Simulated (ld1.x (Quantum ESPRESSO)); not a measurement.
## Cr (Z = 24) TM semilocal: all-electron and pseudo phase curves

chromium (Cr), norm-conserving Troullier–Martins (semilocal form), made with ld1.x (Quantum ESPRESSO) 7.5 (BLYP, scalar-relativistic). Core [Ne], reference 3s2 3p6 3d5 4s1 4p0. Waves: 3p (bound): rc 1.30 bohr; 3d (bound): rc 1.50 bohr; 3s (bound): rc 1.00 bohr. Local part: the s channel. Core correction: Bessel-smoothed model core, default radius (core density twice the valence density).

Occupied shells without a wave of their own: 4s. They enter only through the test configuration that unscreens the potential, and ld1.x also counts them in the model core charge.

The phase is arctan(r·u′/u) with u = r·R(r), unwrapped; energies in Ry, scanned from -7 to 5 Ry. A pole is an energy at which the radial function vanishes at the test radius. The pseudo phase is shifted by a multiple of π to meet the all-electron one at the reference energy, and phase errors are pseudo minus all-electron; the curves can meet again beyond the range given. Levels narrower than the energy grid can be missing from the lists of poles.

```json
{"channel": "s", "radius (bohr)": "1.65", "reference energy (Ry)": "-5.42", "poles, all-electron": "-4.86", "poles, pseudo": "-4.86", "unbroken range about the reference energy with phases within 0.05 rad": "below 1.6", "phase error 1 Ry above the reference energy (rad)": "-0.001"}
{"channel": "p", "radius (bohr)": "1.65", "reference energy (Ry)": "-3.33", "poles, all-electron": "-2.55", "poles, pseudo": "-2.55", "unbroken range about the reference energy with phases within 0.05 rad": "below 3.1", "phase error 1 Ry above the reference energy (rad)": "-0.001"}
{"channel": "d", "radius (bohr)": "1.65", "reference energy (Ry)": "-0.21", "poles, all-electron": "1.07", "poles, pseudo": "1.12", "unbroken range about the reference energy with phases within 0.05 rad": "below 3.3", "phase error 1 Ry above the reference energy (rad)": "+0.009"}
```

ld1.x takes every shell without a wave as core, so the model core holds the 4s electrons as well and exchange and correlation see them twice. This cancels in the reference configuration, but the file is broken for other ones, and its errors say nothing about a proper core correction.

Phases in the p channel:

```
E (Ry)  all-electron  pseudo
 -7.00         1.285   1.284
 -6.48         1.260   1.260
 -5.96         1.227   1.226
 -5.44         1.176   1.175
 -4.92         1.085   1.084
 -4.40         0.875   0.874
 -3.88         0.080   0.078
 -3.36        -1.154  -1.154
 -2.84        -1.490  -1.490
 -2.32        -1.615  -1.616
 -1.80        -1.685  -1.687
 -1.28        -1.735  -1.737
 -0.76        -1.776  -1.779
 -0.24        -1.816  -1.819
  0.28        -1.856  -1.861
  0.80        -1.901  -1.907
  1.32        -1.954  -1.964
  1.84        -2.022  -2.037
  2.36        -2.113  -2.137
  2.88        -2.242  -2.283
  3.40        -2.439  -2.511
  3.92        -2.743  -2.866
  4.44        -3.171  -3.333
  4.96        -3.614  -3.759
```

Run time: the run behind this took 1.4 s of wall time on one thread (processor not recorded).
